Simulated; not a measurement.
The cluster C₇H₅⁺. The state is a singlet with charge 1. Geometry r2SCAN-D4/def2-SVP, basis def2-TZVP.

Cartesian coordinates in Å:
```
C -1.085 -0.762 1.163
C 0.725 -1.206 -0.215
C -0.985 1.561 0.318
C 0.117 1.316 -0.530
C -1.375 0.441 1.013
C -0.196 -1.715 0.727
C 0.831 0.108 -0.735
H -1.450 2.550 0.385
H -0.170 -2.761 1.048
H 1.648 0.215 -1.458
H 0.478 2.172 -1.114
H 1.463 -1.919 -0.603
```

```tsv
run	HOMO (eV)	LUMO (eV)
A	-13.15	-8.39
B	-13.36	-8.24
C	-12.34	-8.97
D	-12.01	-8.89
E	-12.14	-9.08
```

B3LYP takes the VWN-RPA correlation. Another isomer (singlet) lies 0.17 eV lower at PBE0-D4/def2-TZVP; other spin states weren't run for this one.

**Question.** The runs used B3LYP, BLYP, PBE, PBE0, r2SCAN. Estimate which is which.

**Answer.** A B3LYP (20 % exact exchange); B PBE0 (25 % exact exchange); C r2SCAN (0 % exact exchange); D BLYP (0 % exact exchange); E PBE (0 % exact exchange). Exact exchange lowers occupied and raises empty levels; among semilocal functionals meta-GGAs tend to open the gap a little, and such runs are hard to tell apart. The gap grows from 3.06 eV (PBE) to 5.12 eV (PBE0). The restricted singlet is unstable towards broken spin symmetry in Hartree–Fock (as tested in another run); at B3LYP-D4/def2-TZVP, PBE0-D4/def2-TZVP, r2SCAN-D4/def2-TZVP, BLYP-D4/def2-TZVP and others this wasn't settled.

Run times: 5 timed runs behind this (inputs of 12 atoms) took 2.1 to 3.8 s of wall time each (median 2.9 s), on 4 threads of Arm Neoverse V2. For example: BLYP-D4/def2-TZVP single point, 2.1 s; B3LYP-D4/def2-TZVP single point, 2.9 s; PBE0-D4/def2-TZVP single point, 3.6 s; r2SCAN-D4/def2-TZVP single point, 3.8 s. This isn't a like-for-like benchmark. The hosts were shared, so the times are rough. The program was a development build.
